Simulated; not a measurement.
Relaxations of different proposals for one formula. C3H9SeSi, drawn as C[Si](C)(C)[Se]. Multiplicity 2 throughout.

Start A:

```xyz
14

C     -0.4682     1.6868    -0.4992
Si     0.0984     0.0996     0.3928
C      1.6542    -0.6275    -0.4357
C     -1.3092    -1.1852     0.4497
Se     0.6469     0.6596     2.5612
H     -0.6404     1.4979    -1.5546
H     -1.3911     2.0664    -0.0710
H      0.2815     2.4682    -0.4156
H      2.1147    -1.3814     0.1965
H      1.4081    -1.0915    -1.3866
H      2.3942     0.1467    -0.6187
H     -1.7153    -1.3557    -0.5421
H     -2.1191    -0.8482     1.0883
H     -0.9544    -2.1360     0.8350
```
Charge 0, spin multiplicity 2.

Calculation: PBE0/def2-TZVP, unrestricted.

|  | start | first stationary point | final structure | point group; torsions C1-Si2-C3-H9, C1-Si2-C4-H12 (°) | ΔE (kcal/mol) |
|---|---|---|---|---|---|
| A | reference geometry (rough xTB geometry) | minimum | same bonds | Cs; 179, 59 | 0.0 |
| B | torsions set: C1-Si2-C3-H9 = 180 deg, C1-Si2-C4-H12 = 120 deg | minimum | same bonds | Cs; -180, 61 | 0.0 |
| C | torsions set: C1-Si2-C3-H9 = 90 deg, C1-Si2-C4-H12 = 180 deg | minimum | same bonds | Cs; 58, 179 | 0.0 |
| D | torsions set: C1-Si2-C3-H9 = 180 deg, C1-Si2-C4-H12 = -60 deg | minimum | same bonds | Cs; -180, -58 | 0.0 |
| E | torsions set: C1-Si2-C3-H9 = 60 deg, C1-Si2-C4-H12 = -60 deg | minimum | same bonds | Cs; 60, -58 | 0.0 |
| F | flat 2D drawing taken as the geometry | very flat minimum | complex of C2H6SeSi + CH3 (closest contact H···H 2.7 Å) | Cs | 45.5 |
| G | torsions set: C1-Si2-C3-H9 = -60 deg, C1-Si2-C4-H12 = 180 deg | minimum | same bonds | Cs; -61, 180 | 0.0 |

ΔE is the electronic energy of the final structure above the lowest one found. Bonds are judged by distance (1.2 times the sum of covalent radii, 1.32 for bridging hydrogen, 1.5 where pieces are held stiffly; atoms across a flat four-ring of two O, N, S or halogen bridges, and doubly bridged s-block atoms, are not joined). An optimiser finds the nearest stationary point, so a lower structure may exist.
F: The run left the plane of its flat start without a push: numerical noise or an electronic solution of lower symmetry broke it.
F: Which piece holds the spin is not read from the run.
F: Distances between the pieces and their soft modes are only loosely converged.
